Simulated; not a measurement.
Species: HAlF, SMILES `[F][AlH-]` (charge -1, multiplicity 3).

Task: Give a relaxed geometry from B3LYP-D3(BJ)/def2-TZVPD run with an electronic-structure code.

Result: One answer among several that fit: the end point of this relaxation (other conformers can exist; outside a Z-matrix the atoms follow the SMILES, hydrogens last).
Bonds (Å): F1–Al2 1.729, Al2–H3 1.623. Bond angles (°): F1–Al2–H3 114.4.
